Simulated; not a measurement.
Results of a calculation; reference values are marked as such.
Os4+, 72 electrons, occupied as [Xe] 4f14 5d4.

Level of theory: scalar-relativistic Kohn-Sham, r2SCAN, spin-unpolarised, spherical densities, finite nucleus; meta-GGA in the generalised Kohn-Sham scheme; Fermi nuclear charge, rms radius 5.4126 fm (a radial shooting solver on a logarithmic mesh with Libxc functionals).

Energy parts (eV):
part                       energy
total                  -469371.01
kinetic                 520070.17
electron-nucleus      -1159827.88
Hartree                 179565.00
exchange-correlation     -9178.30

Orbitals (lengths in bohr, moments of r in powers of bohr; <r^-3> diverges for s and p1/2; r(max) is where P^2 peaks; r(90%) holds 90 % of the orbital's charge):
| orbital | occ. | eigenvalue (eV) | <r^-3> | r(90%) | r(max) | <r^4> |
|---|---|---|---|---|---|---|
| 1s | 2 | -73988.90 | - | 0.0323 | 0.01103 | 5.129e-07 |
| 2s | 2 | -12951.39 | - | 0.116 | 0.06338 | 0.00007631 |
| 2p | 6 | -11282.09 | 21900 | 0.110 | 0.05219 | 0.00006073 |
| 3s | 2 | -3059.872 | - | 0.284 | 0.1786 | 0.002776 |
| 3p | 6 | -2567.433 | 4950 | 0.291 | 0.1772 | 0.003015 |
| 3d | 10 | -2015.986 | 625.5 | 0.273 | 0.1446 | 0.002332 |
| 4s | 2 | -688.2163 | - | 0.619 | 0.4049 | 0.06405 |
| 4p | 6 | -525.9896 | 1160 | 0.666 | 0.4250 | 0.08530 |
| 4d | 10 | -323.4363 | 127.0 | 0.731 | 0.4347 | 0.1226 |
| 5s | 2 | -139.1013 | - | 1.43 | 0.9132 | 1.841 |
| 4f | 14 | -98.7346 | 22.96 | 0.904 | 0.4067 | 0.3120 |
| 5p | 6 | -97.1898 | 184.7 | 1.66 | 1.026 | 3.292 |
| 5d | 4 | -48.1082 | 12.70 | 2.28 | 1.288 | 11.45 |

The highest occupied level is 5d at -48.108 eV. Summed over all electrons, <r^2> = 32.54 bohr^2, which gives a Langevin (diamagnetic) susceptibility term of -25.8 x 10^-6 cm^3/mol. For comparison, the ionisation energy in NIST's Atomic Spectra Database is 55 eV (theoretical). In exact Kohn-Sham theory the highest level is minus the ionisation energy, but local and semilocal functionals leave it too shallow, through self-interaction and a potential that decays too fast; potentials with the right tail come closer. The electron density at the nucleus is 1.788e+06 e/bohr^3 (large components only).

Beside tabulated values, note that spin-unpolarised runs miss the spin-polarisation part of the exchange energy of open shells.

The calculation behind this needed 0.17 s (wall time) on one thread (processor not recorded).
